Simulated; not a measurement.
Reactions of `CC(C)(C)[NH][InH2]`.

Gas-phase electronic energies from the program, PBE0-D4/def2-TZVP geometries. CCSD(T)/CBS is the MP2 limit (def2-TZVPP, def2-QZVPP) plus CCSD(T) − MP2 in def2-TZVPP, frozen cores. This one scheme is used for every species. DFT in def2-TZVPP. Elements past krypton have def2 core potentials. For Ga, Ge, In outer-core shells are correlated without core-valence functions, which leaves a few kJ/mol of doubt a bond. Scalar relativity is left out up to krypton. Each species was taken in one conformer, which may not be the lowest.

```
                                                                     reaction  PBE-D4 (kJ/mol)  r2SCAN-D4 (kJ/mol)  CCSD(T)/CBS(def2) (kJ/mol)
`CC(C)(C)[NH][InH2]` + `[NH2][GaH][OH]` → `[OH][GaH][NH][InH2]` + `CC(C)(C)N`              -11                 -13                         -11
               `CC(C)(C)[NH][InH2]` + `B1CO1` → `[InH2][B]1CO1` + `CC(C)(C)N`               12                  14                          23
         `CC(C)(C)[NH][InH2]` + `C=CNCC` → `C=CN(CC)C(C)(C)C` + `[NH2][InH2]`                4                   3                           3
    `CC(C)(C)[NH][InH2]` + `C[NH][GeH3]` → `C[N]([GeH3])[InH2]` + `CC(C)(C)N`               -8                  -9                         -11
  `CC(C)(C)[NH][InH2]` + `C[S][AlH][OH]` → `C[S][AlH][O][InH2]` + `CC(C)(C)N`              -28                 -35                         -31
         `CC(C)(C)[NH][InH2]` + `C[SiH3]` → `[SiH3][CH2][InH2]` + `CC(C)(C)N`               34                  35                          36
       `CC(C)(C)[NH][InH2]` + `O=CCC=O` → `CC(C)(C)C(=O)CC=O` + `[NH2][InH2]`              -53                 -59                         -53
           `CC(C)(C)[NH][InH2]` + `N[SiH2]N` → `N[SiH2][InH2]` + `CC(C)(C)NN`              203                 223                         238
```

Largest T1 diagnostic: 0.016, for `B1CO1`.

Wall-clock times of runs on species here (6 to 26 atoms): PBE-D4/def2-TZVPP single point (20 runs), 0.75 to 13 s each on 2 to 4 threads, plus one NVIDIA H100 GPU for 5 of the runs; PBE0-D4/def2-TZVP vibrational analysis (15 runs), 18 s to 5.7 min each on 2 to 4 threads, plus one NVIDIA H100 GPU for one of the runs. They ran on various AMD EPYC, Arm Neoverse and Intel Xeon processors (where recorded). Some hosts and some GPUs were shared with other jobs. The program was a development build.
